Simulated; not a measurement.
The lawrencium ion Lr+, configuration [Rn] 5f14 7s2.

All-electron calculation, scalar-relativistic Kohn-Sham, XLYP, spin-polarised, spherical densities, point nucleus. Program: a radial shooting solver on a logarithmic mesh with Libxc functionals.

Energy parts (hartree):
total: -37552.2177
kinetic: 47058.1720
electron-nucleus: -97715.7485
Hartree: 13690.9724
exchange-correlation: -585.6137

Orbitals (lengths in bohr, moments of r in powers of bohr; r(90%) holds 90 % of the orbital's charge):
orbital  occ.  eigenvalue (hartree)  r(90%)       <r^4>      <r>
1s          2             -5673.332  0.0214   1.031e-07  0.01138
2s          2             -1110.277  0.0751  0.00001329  0.04775
2p          6             -876.0264  0.0761  0.00001403  0.04633
3s          2             -290.1744   0.182   0.0004690   0.1238
3p          6             -226.8677   0.196   0.0006258   0.1312
3d         10             -182.0955   0.186   0.0004930   0.1201
4s          2             -78.78272   0.379    0.008989   0.2653
4p          6             -58.25314   0.420     0.01350   0.2917
4d         10             -41.18968   0.444     0.01651   0.3012
4f         14             -24.26962   0.443     0.01620   0.2897
5s          2             -18.65489   0.752      0.1417   0.5342
5p          6             -12.01965   0.866      0.2480   0.6103
5d         10              -6.09081    1.02      0.4692   0.7020
5f         14              -0.71540    1.57       3.079   0.9907
6s          2              -2.89886    1.66       3.377    1.170
6p          6              -1.38015    2.19       9.958    1.504
6d          0              -0.29332    4.21       135.7    2.675
7s          2              -0.42147    4.62       194.3    3.177
7p          0              -0.21921    6.62       813.8    4.543

The highest occupied level is 7s at -11.469 eV. The density falls to 0.001 e/bohr^3 at r = 4.56 bohr. Summed over all electrons, <r^2> = 70.07 bohr^2, which gives a Langevin (diamagnetic) susceptibility term of -55.5 x 10^-6 cm^3/mol. For comparison, the ionisation energy in NIST's Atomic Spectra Database is 14.54 eV (theoretical). In exact Kohn-Sham theory the highest level is minus the ionisation energy, but local and semilocal functionals leave it too shallow, through self-interaction and a potential that decays too fast; potentials with the right tail come closer.

Beside tabulated values, note that scalar-relativistic runs lack spin-orbit coupling.

Run time: the calculation behind this needed 0.46 s of wall time on one thread (processor not recorded).
